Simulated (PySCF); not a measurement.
C$_{4}$H$_{16}$In$_{2}$N$_{2}$, singlet, at a GFN2-xTB geometry (such geometries of metal compounds can be far from the true shape) (all electrons, no relativity). Base run: B3LYP/STO-3G (PySCF).

Geometry (Å):
```xyz
24

In     1.6696     0.0141    -0.0415
In    -1.6696    -0.0141     0.0415
N     -0.0128     1.5133    -0.0017
H     -0.0358     2.1255    -0.8145
H     -0.0001     2.1275     0.8098
C      2.4305    -0.0021     2.0378
H      3.0341    -0.8899     2.2171
H      1.5744    -0.0077     2.7114
H      3.0376     0.8793     2.2353
C      2.3260     0.0421    -2.1560
H      2.9372    -0.8290    -2.3837
H      2.9049     0.9399    -2.3647
H      1.4375     0.0331    -2.7862
N      0.0128    -1.5133     0.0017
H     -0.0045    -2.1276    -0.8097
H      0.0405    -2.1254     0.8144
C     -2.3264     0.0075     2.1559
H     -2.9228    -0.8733     2.3855
H     -2.9204     0.8959     2.3626
H     -1.4379     0.0149     2.7861
C     -2.4301    -0.0476    -2.0378
H     -3.0186    -0.9459    -2.2151
H     -1.5740    -0.0402    -2.7113
H     -3.0519     0.8230    -2.2371
```
Charge 0, spin multiplicity 1.
All else is at PySCF's defaults.

Variants of this job, named by their change:

```tsv
change	E (Eh)	HOMO (eV)	HOMO-LUMO gap (eV)	core-seconds (rough)	outcome
base	-11638.12593	-3.28	8.23	20	converged
functional = b97m_v	-	-	-	-	cut at the time limit
functional = bp86	-11638.91765	-1.89	5.96	20	converged
functional = blyp; dispersion = d3bjm	-11637.70164	-1.68	5.95	20	converged
functional = b3lyp; dispersion = d4	-11638.16149	-3.28	8.23	20	converged
functional = wb97m_v	-	-	-	-	cut at the time limit
functional = m06l	…	…	…	30	converged
functional = tpss	-11637.70527	-1.96	6.24	20	converged
functional = pbe; dispersion = d3zero	-11636.55742	-1.76	5.94	20	converged
functional = lda,vwn	…	…	…	10	converged
functional = pw6b95	…	…	…	20	converged
functional = lc_wpbe	-11636.82631	-6.30	13.92	60	converged
functional = revpbe	-11637.37892	-1.78	6.07	20	converged
```

Problem. Fill in the missing entries.

Solution. 
- functional = m06l, E (Eh): -11638.31877
- functional = m06l, HOMO (eV): -2.25
- functional = m06l, HOMO-LUMO gap (eV): 6.75
- functional = lda,vwn, E (Eh): -11624.41292
- functional = lda,vwn, HOMO (eV): -1.64
- functional = lda,vwn, HOMO-LUMO gap (eV): 5.67
- functional = pw6b95, E (Eh): -11642.38107
- functional = pw6b95, HOMO (eV): -3.84
- functional = pw6b95, HOMO-LUMO gap (eV): 8.99

Absolute energies of different levels of theory aren't comparable as measures of quality.
